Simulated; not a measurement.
`C[Se][Hf]([Cl])([Cl])[Cl]` + `C[O][Ga]([F])[F]` → `C[Se][Ga]([F])[F]` + `C[O][Hf]([Cl])([Cl])[Cl]`  (redistribution)

Calculated with an electronic-structure code (gas phase, PBE0-D4/def2-TZVP geometries, no zero-point term in ΔE). CBS: MP2 limit from def2 TZ/QZ plus the TZ coupled-cluster correction, frozen cores. Elements past krypton have def2 core potentials. For Ga, Hf, Se outer-core shells are correlated without core-valence functions, which leaves a few kJ/mol of doubt a bond. Scalar relativity is left out up to krypton. One conformer a species, not always the lowest.

| species | HF/def2-QZVPP energy (Eh) |
| --- | --- |
| `C[Se][Hf]([Cl])([Cl])[Cl]` | -3865.88911 |
| `C[O][Ga]([F])[F]` | -2236.90344 |
| `C[Se][Ga]([F])[F]` | -4561.92240 |
| `C[O][Hf]([Cl])([Cl])[Cl]` | -1540.92219 |

**Question.** Work out ΔE.

**Answer.** ΔE = (-4561.92240) + (-1540.92219) − (-3865.88911) − (-2236.90344) = -0.05204 Eh = -1.42 eV. CCSD(T)/CBS gives -1.21 eV.

Largest T1 diagnostic among the species: 0.014.

The D4 term adds +0.07 eV with B3LYP and +0.04 eV with PBE0; it sums over pairs of atoms, weighted by their polarisabilities, and B3LYP, whose exchange is more repulsive, gets the larger term. Leaving LDA and LC-ωPBE aside and taking each functional with its dispersion term where it has one, the values, not all of them listed here, spread over 0.16 eV, from CAM-B3LYP-D4 to PBE-QIDH. LDA lies +0.06 eV from PBE without D4.

B3LYP here is the variant with VWN-RPA as its local correlation; programs differ in this.

Wall-clock times of runs on species here (8 to 9 atoms): MP2/def2-QZVPP single point (4 runs), 6 to 92 s each on 2 to 4 threads, plus one NVIDIA H100 GPU for 2 of the runs; PBE0-D4/def2-TZVP vibrational analysis (2 runs), 3 to 5.2 min each on 4 threads. The processor was Arm Neoverse V1 (where recorded). Some hosts and some GPUs were shared, so the times are rough. The program was a development build.
